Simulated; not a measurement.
Reactions of C3H9BO (`BC(O)CC`).

Computed with an electronic-structure code on PBE0-D4/def2-TZVP structures; ΔE is electronic, products minus reactants. CBS: MP2 limit from def2 TZ/QZ plus the TZ coupled-cluster correction, frozen cores. This one scheme is used for every species. Elements past krypton have def2 core potentials. For Sn outer-core shells are correlated without core-valence functions, which leaves a few kJ/mol of doubt a bond. One conformer a species, not always the lowest. Close contacts that the SMILES don't draw, and that count in the energies: O···B 1.67 Å in `BC(O)CC`; O···B 1.70 Å in `BC(O)OBCl`; O···B 1.66 Å in `BC(O)O`; O···B 1.68 Å in `BCO`.

Problem. Order these by ΔE at CCSD(T)/CBS, lowest first. (Best estimate.)
A. `BC(O)CC` + `[CH3][SnH]([OH])[F]` → `CC[O][SnH]([CH3])[F]` + `BCO`
B. `BC(O)CC` + `C=C(O)[SiH3]` → `BOC(=C)[SiH3]` + `CCCO`
C. `BC(O)CC` + `OBCl` → `BC(O)OBCl` + ethane
D. `BC(O)CC` + H₂O → `BC(O)O` + ethane
E. `BC(O)CC` + `SBS` → `BSBS` + `CCCO`
F. `BC(O)CC` + `C#[C][AlH2]` → `C#[C][AlH][CH2]C` + `BCO`
G. `BC(O)CC` + H₂S → `BS` + `CCCO`
H. `BC(O)CC` + `BO` → `BOB` + `CCCO`

Solution. B (-134.7 kJ/mol), H (-100.5 kJ/mol), G (-90.9 kJ/mol), E (-71.0 kJ/mol), F (-10.4 kJ/mol), D (+37.4 kJ/mol), C (+50.8 kJ/mol), A (+62.7 kJ/mol).

Largest T1 diagnostic: 0.015, for `BSBS`.

Wall-clock times of runs on species here: PBE0-D4/def2-TZVP vibrational analysis (16 runs), 0.8 s to 2.4 min each. They ran on 2 to 4 threads of various AMD EPYC, Arm Neoverse and Intel Xeon processors (where recorded). Some shared hosts; development build.
